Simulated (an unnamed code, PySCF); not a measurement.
This PySCF input computes a PBE/def2-TZVPD energy:

```python
from pyscf import gto, scf, dft

mol = gto.M(
    atom='''
    N    -0.00000000   -0.00000000   -1.22416834
    C     0.00000000    0.00000000    0.00000000
    N     0.00000000    0.00000000    1.22416834
    ''',
    basis='def2-tzvpd',
    charge=0,
    spin=2,
    symmetry='D2h',
    verbose=4,
)

mf = dft.UKS(mol, xc='pbe').density_fit(auxbasis='def2-universal-jkfit')
mf.grids.level = 3
mf.conv_tol = 1e-9
mf.max_cycle = 100
mf.max_memory = 1500
mf.kernel()
if not mf.converged:
    mf = mf.newton()
    mf.kernel(mf.make_rdm1())
mf.analyze()
```

Question: Write the same calculation for the unnamed code and say what it gives.

Answer: 
Unnamed-code input:
```yaml
crystal:
  periodic: [false, false, false]
  atoms:
    - {symbol: N, position_ang: [-0.00000000, -0.00000000, -1.22416834]}
    - {symbol: C, position_ang: [0.00000000, 0.00000000, 0.00000000]}
    - {symbol: N, position_ang: [0.00000000, 0.00000000, 1.22416834]}
basis:
  gaussian:
    orbitals: def2-TZVPD
hamiltonian:
  xc: {name: PBE}
magnetization: {spin_polarized: true, initial_magnetization: 2}
output: {forces: true}
```
It gives -147.38128 Eh, and PySCF -147.38130 Eh, a difference of 0.02 mEh, from the treatment of integrals and grids.
